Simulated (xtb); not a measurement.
xtb input:

```bash
xtb mol.xyz --gfn 2 --sp --chrg 0 --uhf 1
```
mol.xyz:
```
8

F     -0.16891606     2.25152632     0.44913245
C     -0.13719675     0.93763087     0.18006761
C     -1.33573644     0.20830709    -0.09608280
C     -0.99438585    -1.07706440    -0.32695215
S      0.65945135    -1.44642476    -0.23109039
C      1.01276546     0.21309148     0.14976592
H     -2.32460875     0.63879951    -0.10994198
H      2.02095313     0.54846964     0.32440472
```

### Question
Predict the final energy.

### Answer
-17.42709 Eh (GFN2-xTB).
